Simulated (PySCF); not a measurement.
**Relativistic effects on the NMR shieldings of SMILES [Cl][Zr+2]12345678([Cl])(<-[cH]9[cH]->1[cH]->2[cH-]->3[cH]->49)<-[cH]1[cH]->5[cH]->6[cH-]->7[cH]->81, C₁₀H₁₀Cl₂Zr**

Cartesian coordinates in Å; atom numbers follow the order of the lines, from 1:
```xyz
23

Zr    0.693   -0.001    0.001
C    -1.318    0.187    1.448
C    -0.404    1.182    1.867
C     0.720    0.528    2.432
C     0.509   -0.862    2.341
C    -0.741   -1.079    1.712
H    -2.335    0.362    1.120
H    -0.587    2.251    1.884
H     1.553    1.014    2.927
H     1.148   -1.630    2.760
H    -1.234   -2.039    1.605
C    -1.172   -0.618   -1.529
C     0.010   -1.164   -2.076
C     0.848   -0.090   -2.464
C     0.178    1.118   -2.163
C    -1.065    0.795   -1.576
H    -2.060   -1.180   -1.262
H     0.199   -2.214   -2.267
H     1.796   -0.180   -2.983
H     0.517    2.113   -2.428
H    -1.856    1.502   -1.353
Cl    2.296    1.691    0.013
Cl    2.303   -1.686   -0.010
```

Calculated values (PySCF integrals, density fitting): GIAO shieldings, PBE/x2c-SVPall-2c (x2c-SVPall-2c with s functions decontracted on Zr), IEF-PCM dichloromethane, Gaussian nuclear model, GFN2-xTB geometry. The geometry comes from tight binding, so the shape of the complex may be an artefact.

Equivalent atoms are averaged.

Isotropic shieldings, SFX2C-1e:
| atoms | σ (ppm) |
| --- | --- |
| Zr1 | 1872 |
| C2/C3/C4/C5/C6/C12/C13/C14/C15/C16 | 74.0 |
| H7/H8/H9/H10/H11/H17/H18/H19/H20/H21 | 25.08 |

Question: What does spin–orbit coupling add to each value?

Answer: 
| atoms | place against the nearest atom past Zn | spin change | σ, full (ppm) |
| --- | --- | --- | --- |
| Zr1 | itself | +376 | 2248 |
| C2/C3/C4/C5/C6/C12/C13/C14/C15/C16 | bonded | -0.2 | 73.8 |
| H7/H8/H9/H10/H11/H17/H18/H19/H20/H21 | 2 bonds away | -0.02 | 25.07 |

Spin change: spin–orbit X2C less spin-free X2C; at a heavy nucleus it also holds the spin-dependent field terms, which shield all compounds of the element alike (a few ppm at F already). Among H and C the largest spin change is at C2/C3/C4/C5/C6/C12/C13/C14/C15/C16 (bonded): deshielded by 0.2 ppm, so its chemical shift rises against a spin-free estimate.

Question: How much does spin–orbit coupling lower the total energy, and what happens to the HOMO–LUMO gap?

Answer: With screened-nuclear spin–orbit coupling the energy falls by 4.7 eV, nearly all of it in the cores of the heavy atoms; the gap stays at 3.11 eV.

Time and hardware: of two timed runs behind this (inputs of 23 atoms), the shorter took 92 s of wall time and the longer 2.9 min, on one thread of Intel Xeon 6975P-C. The hosts were shared with other jobs, which can slow a run.
